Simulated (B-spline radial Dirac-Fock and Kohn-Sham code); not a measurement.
**Auger decay of the 4s hole in No⁺**

System: the No⁺ ion, 1s2 2s2 2p6 3s2 3p6 3d10 4s2 4p6 4d10 4f14 5s2 5p6 5d10 5f13 6s2 6p6 7s2 (an excited configuration).

The run's input, task.json:

```json
{"items": [{
  "Z": 102,
  "q": 1,
  "cfg": [[1, 0, 2], [2, 0, 2], [2, 1, 6], [3, 0, 2], [3, 1, 6], [3, 2, 10], [4, 0, 2], [4, 1, 6], [4, 2, 10], [4, 3, 14], [5, 0, 2], [5, 1, 6], [5, 2, 10], [5, 3, 13], [6, 0, 2], [6, 1, 6], [7, 0, 2]],
  "A": 259,
  "rrms": 5.8989,
  "do": ["binding", "quiet", "decay"],
  "holes": ["K", "L1", "L2", "L3", "M1", "M2", "M3", "M4", "M5", "N1", "N2", "N3", "N4", "N5", "N6", "N7"]
}]}
```

Run with: `python xray_run.py task.json out`

The computed values come from a radial B-spline solver: independent-particle rates on relativistic LDA orbitals of the hole state (multipoles up to L = 3, Coulomb Auger matrix elements, transition energies from Dirac-Fock). Kinetic energies are configuration averages from the vacuum level; the two-hole energies are estimated from single-hole states.

```tsv
transition	kinetic energy (eV)	width (meV)	share (%)
N1-N2O5	16.52	2110	13.9
N1-N3O1	89.93	748	4.9
N1-N2O6	165.1	1110	7.3
N1-N2O7	167.9	1210	8.0
N1-N3O2	178.4	958	6.3
N1-N3O3	290.4	660	4.4
N1-N3O4	421.3	531	3.5
N1-N3O5	438.3	655	4.3
N1-N5O1	488.6	476	3.1
N1-N7O1	–	535	3.5
```

A dash stands for an energy that rests on an unreliable hole state.

Coster-Kronig rates are the weakest part of this model and often come out 1.5 to 2.5 times too large. The listed channels hold 59 % of the non-radiative rate. Summed by principal shells, of 15.2 eV in all: NNO 78.7 %, NNP 8.9 %, NNN 7.5 %, NOO 3.7 %, NOP 0.6 %, NNQ 0.5 %.
